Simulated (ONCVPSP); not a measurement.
PBE ONCV dataset for copper, scalar-relativistic all-electron reference.

ONCVPSP 4.0.1 input, shortened (lines: element, Z, core and valence counts, functional; n l f; lmax; l rc ep ncon nbas qcut; lloc lpopt rc5 dvloc0; l nproj debl; icmod fcfact rcfact), PBE, scalar-relativistic:

```
  Cu 29.00    5    2        4      upf
    1    0    2.00
    2    0    2.00
    2    1    6.00
    3    0    2.00
    3    1    6.00
    3    2   10.00
    4    0    0.50
    2
    0    2.30    0.00    4    9    3.30
    1    1.95    0.39    4    7    3.90
    2    0.95    0.00    3    8   18.90
    4    5    0.90    0.00
    0    1    2.70
    1    2    3.60
    2    3    2.20
    3    5.50    1.60
```

All-electron outer shells of the reference configuration (PBE, scalar-relativistic, ld1.x):

```tsv
shell	level (eV)	outermost node (bohr)	outermost maximum (bohr)
3p	-76.24	0.26	0.62
3d	-9.13	–	0.60
4s	-8.10	0.89	2.19
```

What the tests gave:

```
Cutoffs needed             : 118 Ha and 136 Ha (the cutoffs (Ha) at which the residual kinetic energy of the hardest occupied pseudo-wave falls to 1 and 0.1 mHa per electron)
Ghost test                 : ghosts flagged at negative energy: s at -153.0 eV; GHOST(+) flagged for p at 111.0 eV; a true bound ghost makes a file unfit for plane-wave use
Configuration tests        : 1 of 4 tests not solved or not reliable
rms error of d²Exc/dni dnj : 7.88 mHa without and 1.33 mHa with the model core
```

Generation and tests took about 5.6 s on one core of a shared server CPU.
